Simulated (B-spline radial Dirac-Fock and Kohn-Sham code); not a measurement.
**Auger decay of the 4d5/2 hole in Db⁶⁺**

System: dubnium as Db⁶⁺ in the configuration 1s2 2s2 2p6 3s2 3p6 3d10 4s2 4p6 4d10 4f14 5s2 5p6 5d10 5f13 6s2 6p6 (tabulated as the ground configuration, which this calculation does not bear out).

These are calculated numbers from a radial B-spline solver; the model is a relativistic independent-particle model: LDA orbitals of the hole state, radiative multipoles to third order, Auger rates from the Coulomb interaction with a continuum orbital, Dirac-Fock energies. Kinetic energies are configuration averages from the vacuum level; the two-hole energies are estimated from single-hole states.

```
transition  kinetic energy (eV)  width (meV)  share (%)
   N5-N7O3                    –          888       13.8
   N5-N6O5                    –          791       12.3
   N5-N7O4                    –          932       14.5
   N5-N7O5                    –         1570       24.4
   N5-N7P1                    –          212        3.3
   N5-N7P2                    –          197        3.1
   N5-O1O5                336.0          101        1.6
   N5-N7O6                    –          125        1.9
   N5-N7O7                    –          187        2.9
   N5-N7P3                    –          151        2.3
   N5-O2O5                431.1          101        1.6
   N5-O3O5                567.1          126        2.0
   N5-O4O5                706.7          133        2.1
   N5-O5O5                727.1          146        2.3
   N5-O5O6                890.7          124        1.9
   N5-O5O7                895.1          149        2.3
```

A dash stands for an energy that rests on an unreliable hole state.

Coster-Kronig rates are the weakest part of this model and often come out 1.5 to 2.5 times too large. The listed channels hold 92 % of the non-radiative rate. Summed by principal shells, of 6.43 eV in all: NNO 71.4 %, NOO 17.8 %, NNP 9.4 %, NOP 1.3 %.
